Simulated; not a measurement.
Problem. Numerical settings for neutral radon, [Rn]. All-electron calculation, Dirac Kohn-Sham, PBEsol, spin-unpolarised, spherical densities, finite nucleus; Fermi nuclear charge, rms radius 5.6915 fm. Program: a radial shooting solver on a logarithmic mesh with Libxc functionals. The defaults (mesh step 0.008 in ln r, mesh end at 40 bohr or more with all orbitals vanishing there, Anderson mixing 0.5 over 9 steps, residual threshold near 1e-9 with the energy settled to 1e-9 hartree or 1e-11 of itself, here a cap of 51 iterations) give E = -23605.903 hartree and 6p3/2 at -6.808 eV in 14 iterations. Run on one thread of a shared host, so times are rough (Arm Neoverse V1): 0.18 s of CPU time, 0.18 s wall, 14 iterations on 2440 mesh points. One setting is changed at a time: mesh step in ln r 0.03; mesh step in ln r 0.08; mesh step in ln r 0.005; mesh end (bohr) 12; mesh end (bohr) 1; residual threshold 1e-16; residual threshold 1e-13; mixing 0.2; linear mixing, mixing 0.8; linear mixing, mixing 0.5; mixing history 3; iteration cap 3. Which runs fail to converge, and which converge to a wrong energy?

Solution. Not converged within the cap: mesh step in ln r 0.08; residual threshold 1e-16; linear mixing, mixing 0.8; iteration cap 3. Settled on a wrong energy, with an occupied level pushed above zero by the early mesh end: mesh end (bohr) 1 (+469 hartree). Apart from these: no run marked as converged misses the energy by more than 1 mhartree.
